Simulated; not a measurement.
Gas-phase electronic energies from the program, PBE0-D4/def2-TZVP geometries. CBS: MP2 limit from def2 TZ/QZ plus the TZ coupled-cluster correction, frozen cores. This one scheme is used for every species. DFT in def2-TZVPP. B3LYP here is the variant with VWN-RPA as its local correlation; programs differ in this. Each species was taken in one conformer, which may not be the lowest.

`C=CN([SiH3])[SiH2]Cl` → `C=CN[SiH3]` + `[SiH]Cl`  (silylene formation by 1,1-elimination)

`C=CN([SiH3])[SiH2]Cl`:

Z-matrix (Å, degrees):
```
Si
N 1 1.752
H 1 1.485 2 105.3
H 1 1.483 2 111.6 3 118.8
H 1 1.483 2 111.6 3 -118.8
C 2 1.400 1 119.6 3 0.1
Si 2 1.733 1 123.5 3 -180.0
C 6 1.333 2 126.6 1 179.8
H 6 1.087 2 114.3 1 -0.2
Cl 7 2.054 2 106.6 1 0.1
H 7 1.480 2 111.6 1 117.9
H 7 1.480 2 111.6 1 -117.7
H 8 1.085 6 123.7 2 -0.0
H 8 1.081 6 119.6 2 180.0
```

`C=CN[SiH3]`:

Z-matrix (Å, degrees):
```
Si
N 1 1.728
H 1 1.490 2 113.8
H 1 1.484 2 106.8 3 -119.9
H 1 1.485 2 108.6 3 120.0
C 2 1.382 1 125.6 3 -76.4
H 2 1.009 1 119.2 3 93.7
C 6 1.332 2 126.7 1 170.7
H 6 1.088 2 113.8 1 -10.2
H 8 1.085 6 122.0 2 -1.1
H 8 1.080 6 120.2 2 178.5
```

`[SiH]Cl`:

Cartesian coordinates in Å:
```
Si -0.297 0.632 0.440
Cl 1.430 -0.480 0.132
H -1.133 -0.152 -0.572
```

(1) Is it downhill or uphill in electronic energy at CCSD(T)/CBS, and by how much? (Estimate.)

(2) What do these levels give: PBE-D4, B3LYP-D4, SCS-MP2/def2-TZVPP, CCSD(T)/def2-TZVPP, HF/CBS(def2), CCSD/CBS(def2)? (An estimate is asked.)

Largest T1 diagnostic among the species: 0.013.

Answers

(1) The program gave: Uphill: ΔE = +60.4 kcal/mol.

(2) The program gave: PBE-D4 56.5, B3LYP-D4 57.1, SCS-MP2/def2-TZVPP 61.2, CCSD(T)/def2-TZVPP 59.2, HF/CBS(def2) 54.2, CCSD/CBS(def2) 59.3 kcal/mol.

From PBE to PBE0 (25 % exact exchange), in def2-TZVPP and without D4, ΔE moves by +4.3 kcal/mol. The D4 term adds +6.6 kcal/mol with B3LYP and +3.6 kcal/mol with PBE0; it sums over pairs of atoms, weighted by their polarisabilities, and B3LYP, whose exchange is more repulsive, gets the larger term.

Wall-clock times of runs on species here (3 to 14 atoms): PBE-D4/def2-TZVPP single point (3 runs), 1.2 to 2.7 s each on 2 threads, plus one NVIDIA H100 GPU for one of the runs; PBE0-D4/def2-TZVPP single point (3 runs), 0.91 to 3.6 s each on 2 threads, plus one NVIDIA H100 GPU for one of the runs; CCSD(T)/def2-TZVPP single point (3 runs), 2.2 to 16 s each on 2 threads, plus one NVIDIA H100 GPU for 2 of the runs; PBE0-D4/def2-TZVP vibrational analysis (2 runs), 11 to 86 s each on 2 threads, plus one NVIDIA H100 GPU for one of the runs. The processor was AMD EPYC 7R13 (where recorded). Some hosts and some GPUs were shared with other jobs. The program was a development build.
